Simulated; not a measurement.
Reactions of CH₄Cl₂SiTe (`[SiH3]C(Cl)(Cl)[TeH]`).

Isolated molecules relaxed with PBE0-D4/def2-TZVP; ΔE leaves out vibrations. CBS: MP2 limit from def2 TZ/QZ plus the TZ coupled-cluster correction, frozen cores. This one scheme is used for every species. Elements past krypton have def2 core potentials. For Te outer-core shells are correlated without core-valence functions, which leaves a few kJ/mol of doubt a bond. Each species was taken in one conformer, which may not be the lowest.

Problem. Order these by ΔE at CCSD(T)/CBS, lowest first. (Best estimate.)
A. `[SiH3]C(Cl)(Cl)[TeH]` + disilane → `[SiH3][TeH]` + `[SiH3]C([SiH3])(Cl)Cl`
B. `[SiH3]C(Cl)(Cl)[TeH]` + `[SiH3]S` → `S[SiH2][TeH]` + `[SiH3]C(Cl)Cl`
C. `[SiH3]C(Cl)(Cl)[TeH]` + `OCF` → `OC(F)[TeH]` + `[SiH3]C(Cl)Cl`
D. `[SiH3]C(Cl)(Cl)[TeH]` + `CCCC` → `CCC[TeH]` + `CC([SiH3])(Cl)Cl`
E. `[SiH3]C(Cl)(Cl)[TeH]` + `C[CH2][AlH2]` → `[AlH2][CH2]C[TeH]` + `[SiH3]C(Cl)Cl`
F. `[SiH3]C(Cl)(Cl)[TeH]` + `NBO` → `NB(O)[TeH]` + `[SiH3]C(Cl)Cl`

Solution. B (-1.03 eV), A (-0.94 eV), F (-0.68 eV), D (-0.19 eV), E (-0.08 eV), C (+0.09 eV).

Largest T1 diagnostic: 0.013, for `[SiH3][SiH3]`.

Wall-clock times of runs on species here (6 to 14 atoms): PBE0-D4/def2-TZVP relaxation (16 runs), 6 to 65 s each; PBE0-D4/def2-TZVP vibrational analysis (14 runs), 20 s to 4.6 min each. They ran on 2 to 4 threads of various AMD EPYC, Arm Neoverse and Intel Xeon processors (where recorded). Some hosts were shared, and the program was a development build.
